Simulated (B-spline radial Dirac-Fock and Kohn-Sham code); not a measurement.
**How the levels of fermium move as electrons are removed**

Calculated with a radial atomic solver, using Dirac-Fock energy differences between relaxed states, corrected for Breit and QED terms. Each ion is free and in its tabulated ground configuration. No correlation.

Reference: Fm⁵⁷⁺, [Kr] 4d7, with L1 30732.0 eV, M1 10276.4 eV, M3 8451.5 eV, N2 4479.0 eV, N4,5 3681.9 eV, Kα1 (K-L3) 121061.6 eV, Kβ1 (K-M3) 136623.3 eV, Lα1 (L3-M5) 16462.3 eV. Shifts from it, in eV (a dash: the subshell is empty, belongs to an open shell averaged over j, or its hole state is left out as unreliable):

```csv
ion,configuration,L1,M1,M3,N2,"N4,5",Kα1,Kβ1,Lα1
Fm⁵⁸⁺,[Kr] 4d6,+115.3,+103.5,+101.9,+82.7,+82.9,+2.25,+15.36,+11.42
Fm⁵⁹⁺,[Kr] 4d5,+231.8,+207.9,+204.7,+166.0,+166.5,+4.59,+31.10,+23.11
Fm⁶⁰⁺,[Kr] 4d4,+349.5,+313.2,+308.4,+249.8,+250.7,+7.00,+47.22,+35.07
Fm⁶¹⁺,[Kr] 4d3,+468.3,+419.4,+412.9,+334.2,+335.5,+9.50,+63.71,+47.27
Fm⁶²⁺,[Kr] 4d2,+588.3,+526.5,+518.3,+419.2,+421.0,+12.09,+80.59,+59.73
```

Over this range L1 (2s) moves by +588.3 eV and Kα1 by +12.1 eV: a line is a difference of two levels that shift in the same direction.
